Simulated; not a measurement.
A set of 12 reactions (hydrogenolysis), with CCSD(T)/CBS values in kJ/mol:

```csv
reaction,ΔE
`C=[N][GaH][CH3]` + H₂ → `C=[N][GaH2]` + CH₄,-29.3
`[OH][GeH2][SiH](O)Cl` + H₂ → `O[SiH](Cl)[GeH3]` + H₂O,-1.6
`FC(F)(F)B(Cl)Cl` + H₂ → `ClBCl` + `FC(F)F`,-49.7
`N/C=C(/F)S` + H₂ → `C=C(F)S` + NH₃,-70.5
`N[Si](O)(Cl)Cl` + H₂ → `N[SiH](O)Cl` + HCl,81.8
`CB(S)CF` + H₂ → `CB(C)S` + H–F,-124.4
`N[Si](O)(Cl)Cl` + H₂ → `O[SiH](Cl)Cl` + NH₃,49.1
`C=[C]1[AlH][CH]1F` + H₂ → `C=[C]1[CH2][AlH]1` + H–F,-113.7
`COB(O)Cl` + H₂ → `OBCl` + CH₃OH,106.1
`CS[SiH2][SeH]` + H₂ → `[SiH3][SeH]` + CH₃SH,45.6
`C=C(F)C(F)=C(F)F` + H₂ → `C=C(F)C=C(F)F` + H–F,-140.4
`CO[Si](Cl)(OC)[Se]C` + H₂ → `CO[SiH](Cl)OC` + `C[SeH]`,53.7
```

Computed with an electronic-structure code on PBE0-D4/def2-TZVP structures; ΔE is electronic, products minus reactants. CCSD(T)/CBS adds triple-zeta CCSD(T) − MP2 to the extrapolated MP2 energy (def2 sets, frozen cores). Small cases extrapolate CCSD(T) itself. Functionals use def2-TZVPP. B3LYP here is the variant with VWN-RPA as its local correlation; programs differ in this. For Ga, Ge, Se outer-core shells are correlated without core-valence functions, which leaves a few kJ/mol of doubt a bond. Scalar relativity is left out up to krypton. Each species was taken in one conformer, which may not be the lowest.

Q: Give the mean, mean absolute and largest difference (level minus CCSD(T)/CBS, kJ/mol) for: r2SCAN-D4, PBE0-D4, B3LYP-D4, ωB97X-V, ωB97M-V, B2PLYP, r2SCAN, PBE0, MP2/def2-TZVPP, SCS-MP2/def2-TZVPP, CCSD(T)/def2-TZVPP, HF/def2-QZVPP, MP2/def2-QZVPP, SCS-MP2/def2-QZVPP. (An estimate is asked.)

A: Computed: 
```tsv
level	mean	mean absolute	largest
r2SCAN-D4	7.7	8.7	21.2
PBE0-D4	2.1	4.9	11.4
B3LYP-D4	4.4	6.7	17.2
ωB97X-V	2.6	6.9	15.6
ωB97M-V	3.2	5.4	12.7
B2PLYP	-2.2	6.9	-15.4
r2SCAN	6.2	8.1	20.9
PBE0	-3.0	8.2	-14.7
MP2/def2-TZVPP	1.9	4.3	7.9
SCS-MP2/def2-TZVPP	-1.7	3.2	7.2
CCSD(T)/def2-TZVPP	-1.5	3.2	-6.8
HF/def2-QZVPP	-17.9	18.8	-45.1
MP2/def2-QZVPP	2.5	5.6	9.3
SCS-MP2/def2-QZVPP	-1.3	2.3	5.7
```

The largest T1 diagnostic in the set is 0.017, for `C=[N][GaH2]` (customary mark 0.02).

CCSD(T)/CBS is a level of theory with its own doubt, and the functionals carry their triple-zeta basis error, so these figures describe this set and don't rank the functionals.

Wall-clock times of runs on species here (2 to 17 atoms): PBE0-D4/def2-TZVPP single point (33 runs), 0.05 to 19 s each on 2 to 8 threads, plus one NVIDIA H100 GPU for 2 of the runs; B97M-V/def2-TZVPP single point (26 runs), 0.15 to 19 s each on 2 to 8 threads, plus one NVIDIA H100 GPU for one of the runs; PBE0-D4/def2-TZVP relaxation (33 runs), 0.15 to 89 s each on 2 to 8 threads, plus one NVIDIA H100 GPU for 4 of the runs; PBE0-D4/def2-TZVP vibrational analysis (24 runs), 0.15 s to 3.3 min each on 2 to 8 threads. They ran on various AMD EPYC, Arm Neoverse and Intel Xeon processors (where recorded). Some hosts and some GPUs were shared, and the program was a development build.
